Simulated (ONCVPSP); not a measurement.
# Cutoff test, promethium, ONCV

* Element: Pm
* Generator: ONCVPSP 4.0.1
* Type: optimised norm-conserving Vanderbilt (ONCV)
* Functional: PBE
* Relativity: fully relativistic
* Frozen core: [Kr] 4d10
* Valence charge: 15
* Reference configuration: 4f4.5 5s2 5p6 5d0.5 6s2
* Partial waves: 5s+6s: rc 2.15 bohr, ncon 4, nbas 7, qcut 5.1 1/bohr, 2 projectors; 5p: rc 1.75 bohr, ncon 3, nbas 8, qcut 4.1 1/bohr, 2 projectors, debl 1.1 Ha; 5d: rc 3.30 bohr, ncon 4, nbas 8, qcut 3.7 1/bohr, 3 projectors, debl 2.1 Ha; 4f: rc 1.50 bohr, ncon 3, nbas 7, qcut 10 1/bohr, 2 projectors, debl 0.7 Ha
* Local potential: polynomial inside 1.25 bohr (lpopt 5, dvloc0 2 Ha)
* Core correction: Teter function, fcfact 5, rcfact 1.05

Open shells are filled in proportion to 2j + 1.

For each optimised wave give the share of its norm inside rc, the residual kinetic energy above qcut (Ha) and the cutoffs (Ha) for errors of 10, 1, 0.1 and 0.01 mHa per electron.

```
               wave  norm inside rc  residual KE  10 mHa  1 mHa  0.1 mHa     0.01 mHa
                 5s           0.923      4.2e-05     7.7   10.3     12.2         24.7
                 6s           0.049      2.9e-05     5.3    9.2     11.7         18.2
           5p j=3/2           0.585      2.9e-03     4.3   26.9     77.3  not reached
p projector 2 j=3/2           0.103      1.4e-03     4.0    9.2     31.9         98.3
           5p j=1/2           0.649      1.9e-03     4.8   18.3     75.6  not reached
p projector 2 j=1/2           0.097      9.4e-04     4.4    7.9     23.9         77.2
           5d j=5/2           0.638      4.4e-05     4.0    5.3      6.8         14.3
d projector 2 j=5/2           0.232      3.1e-03     5.9    9.9     25.1         29.6
d projector 3 j=5/2           0.159      2.9e-02     7.4   12.6     24.0         32.6
           5d j=3/2           0.664      5.3e-05     4.2    5.4      7.0         16.4
d projector 2 j=3/2           0.233      3.5e-03     6.0   10.5     25.4         29.9
d projector 3 j=3/2           0.161      3.3e-02     7.5   13.0     26.6         33.1
           4f j=7/2           0.840      1.8e-04    40.8   46.1     71.7  not reached
f projector 2 j=7/2           0.046      4.4e-05    35.4   42.6     48.1         66.4
           4f j=5/2           0.847      1.9e-04    40.9   46.2     72.9  not reached
f projector 2 j=5/2           0.044      4.4e-05    35.4   42.6     48.2         67.3
```

The occupied waves need 46 Ha and 77 Ha for 1 and 0.1 mHa. Note: no bound ghost flagged; GHOST(+) flagged for s at 20.7 eV, d5/2 at 47.4 eV, d3/2 at 97.5 eV, p1/2 at 158.3 eV. Tests left out (the all-electron energies of this program are off by 10 to 40 meV for near-neutral 4f atoms).

The ONCVPSP run behind this took 12 s (wall time) on one thread (processor not recorded).
